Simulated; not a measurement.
`O=C1OC1[SiH3]`, 9 atoms. Charge 0, multiplicity 1. All runs use 2 threads of an Arm Neoverse V1 on a shared host. Correlated methods freeze the cores.

(1) How many basis functions does each run have, and how long does it take? RKS PBE0-D4/def2-QZVPP energy; RHF-CCSD(T)/def2-TZVPP energy; RKS r2SCAN-D4/def2-TZVPP energy and forces; RKS r2SCANh-D4/def2-TZVPP energy; RKS PBE0-D4/def2-TZVP frequencies; RKS LC-ωPBE/def2-TZVPP energy; direct RPA on PBE orbitals/def2-TZVPP energy; RKS PBE0-D4/def2-TZVP relaxation (8 steps); RHF-CCSD(T)/def2-SVP energy; RHF-MP2/def2-QZVPP energy; RKS PBE0-D4/def2-SVP energy; RKS ωB97M-V/def2-QZVPP energy. (An estimate is asked.)

Results:

(1) Computed: Other jobs shared the machine, so times are rough.

```tsv
level	job	functions	wall time	peak host memory (GiB)
RKS PBE0-D4/def2-SVP	energy	94	1.3 s	0.17
RKS LC-ωPBE/def2-TZVPP	energy	222	3.6 s	0.35
RHF-CCSD(T)/def2-SVP	energy	94	6 s	0.35
RKS r2SCAN-D4/def2-TZVPP	energy and forces	222	6.5 s	0.27
RKS r2SCANh-D4/def2-TZVPP	energy	222	7 s	0.48
direct RPA on PBE orbitals/def2-TZVPP	energy	222	7 s	0.46
RKS PBE0-D4/def2-QZVPP	energy	418	11 s	1.1
RKS ωB97M-V/def2-QZVPP	energy	418	24 s	1.4
RHF-MP2/def2-QZVPP	energy	418	28 s	2.1
RKS PBE0-D4/def2-TZVP	relaxation (8 steps)	185	41 s	0.42
RHF-CCSD(T)/def2-TZVPP	energy	222	2.5 min	3.6
RKS PBE0-D4/def2-TZVP	frequencies	185	3 min	0.42
```

LC-ωPBE has ω = 0.4 bohr⁻¹.
